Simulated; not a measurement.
Consider the cleavage of the Ge–Si bond: `F[Si]1([GeH3])CS1` + `OC(F)(F)F` → `FC(F)(F)[O][GeH3]` + `F[SiH]1CS1`.

Gas-phase electronic energies from the program, PBE0-D4/def2-TZVP geometries. CCSD(T)/CBS adds triple-zeta CCSD(T) − MP2 to the extrapolated MP2 energy (def2 sets, frozen cores). Functionals use def2-TZVPP. B3LYP here is the variant with VWN-RPA as its local correlation; programs differ in this. For Ge outer-core shells are correlated without core-valence functions, which leaves a few kJ/mol of doubt a bond. Scalar relativity is left out up to krypton. Each species was taken in one conformer, which may not be the lowest.

Problem. Is it downhill or uphill in electronic energy at CCSD(T)/CBS, and by how much? (Best estimate.)

Solution. The calculation gave: Downhill: ΔE = -10.5 kJ/mol.

Problem. What do these levels give: PBE, PBE0, B3LYP, MP2/def2-TZVPP, HF/def2-QZVPP, HF/CBS(def2)? (An estimate is asked.)

Solution. The program gave: PBE 3.9, PBE0 0.7, B3LYP -14.5, MP2/def2-TZVPP -15.6, HF/def2-QZVPP -37.0, HF/CBS(def2) -37.3 kJ/mol.

Largest T1 diagnostic among the species: 0.013.

From PBE to PBE0 (25 % exact exchange), in def2-TZVPP and without D4, ΔE moves by −3.2 kJ/mol. In def2-TZVPP, CCSD(T) changes the Hartree–Fock value by +21.2 kJ/mol (the triples alone add +2.4 kJ/mol) and MP2 changes it by +19.5 kJ/mol.

Wall-clock times of runs on species here (6 to 10 atoms): PBE0-D4/def2-TZVPP single point (4 runs), 1.6 to 3.8 s each; PBE0-D4/def2-TZVP vibrational analysis (3 runs), 60 s to 3.1 min each. They ran on 2 to 4 threads of various AMD EPYC, Arm Neoverse and Intel Xeon processors (where recorded). Some hosts were shared with other jobs. The program was a development build.
